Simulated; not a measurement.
Values are calculated unless marked as measured or tabulated.
At-, configuration [Rn].

Code: a radial shooting solver on a logarithmic mesh with Libxc functionals. Model: scalar-relativistic Kohn-Sham, PBEsol, spin-polarised, spherical densities, finite nucleus; Fermi nuclear charge, rms radius 5.5391 fm; Watson sphere of charge +1 and radius 3.72 bohr.

Energy parts (hartree; the electron-nucleus part includes the sphere):
part                       energy
total                 -22877.1980
kinetic                26088.2814
electron-nucleus      -57305.0106
Hartree                 8744.9423
exchange-correlation    -405.4111

Orbitals (lengths in bohr, moments of r in powers of bohr):
| orbital | occ. | eigenvalue (hartree) | <r^4> |
|---|---|---|---|
| 1s | 2 | -3521.447 | 2.957e-07 |
| 2s | 2 | -638.4393 | 0.00004201 |
| 2p | 6 | -543.3042 | 0.00003571 |
| 3s | 2 | -155.7296 | 0.001497 |
| 3p | 6 | -128.7249 | 0.001699 |
| 3d | 10 | -102.3621 | 0.001305 |
| 4s | 2 | -36.61984 | 0.03190 |
| 4p | 6 | -27.77095 | 0.04315 |
| 4d | 10 | -17.89853 | 0.05662 |
| 4f | 14 | -7.09537 | 0.08092 |
| 5s | 2 | -6.79429 | 0.6895 |
| 5p | 6 | -4.23868 | 1.189 |
| 5d | 10 | -1.40336 | 3.451 |
| 6s | 2 | -0.67588 | 30.56 |
| 6p | 6 | -0.23009 | 128.6 |

The highest occupied level is 6p at -6.261 eV. The electron density at the nucleus is 3.802e+06 e/bohr^3 (large components only).

Run time: the run behind this took 0.6 s of wall time on one thread (processor not recorded).
